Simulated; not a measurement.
Computed with CAM-B3LYP-D3(BJ)/def2-SVP // B3LYP-D3(BJ)/def2-SVP. Gas-phase values, no solvent.  In the def2 sets, heavy atoms carry core potentials.

Reference species: adamantane-like cage (HSn)3(tert-butylSn)O6 (neutral, multiplicity 1).

```json
{
 "HOMO–LUMO gap": "8.22 eV",
 "HOMO": "-8.90 eV"
}
```

Changed species: adamantane-like cage (HSn)3(methylSn)O6 (Y = methyl; the reference has Y = tert-butyl).

Problem. Predict the effect on the HOMO–LUMO gap and HOMO.

Solution. the HOMO–LUMO gap rises by 0.52 eV, to 8.74 eV; the HOMO decreases by 0.54 eV, to -9.44 eV.
